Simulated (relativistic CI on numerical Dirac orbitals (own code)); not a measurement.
## Hyperfine structure of Ac4+, mass number 227

Calculated at this level of theory: Dirac-Coulomb-Breit CI, orbitals from a KLI potential per configuration, model QED (radiative potential, 1s self-energy scaled to tabulated hydrogen-like ionisation energies), valence Slater integrals scaled by 0.85, P86 correlation energy added to each configuration (own radial code, finite nucleus).

CI space (outside the closed core [Xe] 4f14 5d10): 6s2.6p5, 6s2.6p4.6d, 6s.6p6, 6s2.6p4.5f, 6s2.6p4.6f, 6s2.6p4.7s, 6s.6p5.6d, 6s2.6p4.7p, 6s2.6p3.5f.6d, 6s2.6p4.7d, 6s.6p5.6f, 6s2.6p4.8s. Double excitations out of closed p, d and f shells are left out; levels of such configurations are missing from the list, as are those of other unlisted configurations, and high levels can miss mixing partners.

Nuclear spin I = 3/2, μ = 1.1 μN, Q = 1.74 b (tables of Stone and Pyykkö). The electronic factors are computed for point nuclear moments, without core polarisation; leaving it out makes A of s and p electrons in near-neutral atoms 20 to 40 % too small, and it can dominate for d and f shells.

```
              Level   E (eV)  A (MHz)  B (MHz)
    6s2.6p5 2P°_3/2   0.0000     2511   -12100
    6s2.6p5 2P°_1/2   7.3451    33430         
 6s2.6p4.5f 4F°_5/2  18.4045     1010    -8830
 6s2.6p4.5f 4F°_7/2  18.5260    962.1    -4670
 6s2.6p4.5f 4F°_9/2  18.8382    841.2    -1490
  6s2.6p4.6d 4D_5/2  19.2163     1632     -774
6s2.6p4.5f 4G°_11/2  19.3899    978.1     3340
 6s2.6p4.5f 4D°_1/2  19.3985    -2071
```

Levels with J = 0, under 50 % of one LS term, or S terms without an open s electron are left out. Small factors come from cancelling terms and can be off by tens of per cent or more.

At this charge configurations can still be misplaced by up to about 7 % of their energy. Levels and lines within the n = 5 or 6 shells can be off by up to 10 % or somewhat more, and those that change n by about 2 %, since core polarisation is missing. Levels that differ in their count of f electrons can be misplaced by several ten thousand cm⁻¹, since the correlation energy of f electrons is missing or only estimated; rates across such gaps can be off by orders of magnitude.

**Question.** Give the hyperfine levels of 6s2.6p5 2P°_1/2 relative to its centre of gravity.

**Answer.** With K = F(F + 1) − I(I + 1) − J(J + 1), E = AK/2: F = 1: -41790, F = 2: 25070 MHz.

LS names give the leading component of a level, which can be under half, so a name can repeat, a term be missing and a line seem to break the LS rules.

Cost: the run behind this took 1.8 s on one thread of Intel Xeon Platinum 8375C (Ice Lake). The host was shared with other jobs.
